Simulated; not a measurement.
Reactions of CH4GaNO (`[NH2][GaH][CH]=O`).

Computed with an electronic-structure code on PBE0-D4/def2-TZVP structures; ΔE is electronic, products minus reactants. CCSD(T)/CBS is the MP2 limit (def2-TZVPP, def2-QZVPP) plus CCSD(T) − MP2 in def2-TZVPP, frozen cores. This one scheme is used for every species. Functionals use def2-TZVPP. B3LYP here is the variant with VWN-RPA as its local correlation; programs differ in this. For Ga outer-core shells are correlated without core-valence functions, which leaves a few kJ/mol of doubt a bond. Scalar relativity is left out up to krypton. One conformer a species, not always the lowest.

| reaction | HF/CBS(def2) (eV) | ωB97X-V (eV) | B3LYP-D4 (eV) | PBE-D4 (eV) | CCSD(T)/CBS(def2) (eV) |
| --- | --- | --- | --- | --- | --- |
| `[NH2][GaH][CH]=O` + `NC(O)O` → `O=[CH][GaH2]` + `NC(N)(O)O` | 0.87 | 0.84 | 0.93 | 0.88 | 0.96 |
| `[NH2][GaH][CH]=O` + `[CH3][Ga]([NH2])[OH]` → `[CH3][GaH][CH]=O` + `[NH2][Ga]([NH2])[OH]` | 0.23 | 0.32 | 0.35 | 0.36 | 0.32 |
| `[NH2][GaH][CH]=O` + `O[SiH2]C(O)[SiH3]` → `[NH2][GaH][SiH3]` + `O=CC(O)[SiH2]O` | -0.71 | -0.75 | -0.74 | -0.87 | -0.72 |
| `[NH2][GaH][CH]=O` + `CCF` → `C[CH](F)[GaH][NH2]` + `C=O` | 0.20 | 0.13 | 0.15 | 0.16 | 0.09 |
| `[NH2][GaH][CH]=O` + H₂O → `O=CO` + `[NH2][GaH2]` | -0.81 | -0.73 | -0.66 | -0.69 | -0.54 |
| `[NH2][GaH][CH]=O` + `OCS` → `O=COCS` + `[NH2][GaH2]` | -0.84 | -0.81 | -0.74 | -0.76 | -0.67 |
| `[NH2][GaH][CH]=O` + `[F][Al]1[CH2][O]1` → `O=[CH][GaH][F]` + `[NH2][Al]1[CH2][O]1` | 0.30 | 0.36 | 0.37 | 0.37 | 0.50 |
| `[NH2][GaH][CH]=O` + `FB(F)O[SiH3]` → `[NH2][GaH][O][SiH3]` + `O=CB(F)F` | 0.46 | 0.47 | 0.54 | 0.56 | 0.48 |

Largest T1 diagnostic: 0.017, for `O=[CH][GaH2]`.

Wall-clock times of runs on species here (3 to 13 atoms): PBE-D4/def2-TZVPP single point (24 runs), 0.25 to 3.8 s each; wB97X-V/def2-TZVPP single point (24 runs), 0.5 to 12 s each; CCSD(T)/def2-QZVPP single point (4 runs), 1.4 s to 8 min each; PBE0-D4/def2-TZVP vibrational analysis (21 runs), 0.8 s to 3.1 min each. They ran on 2 to 4 threads of various AMD EPYC, Arm Neoverse and Intel Xeon processors (where recorded). Some hosts were shared, and the program was a development build.
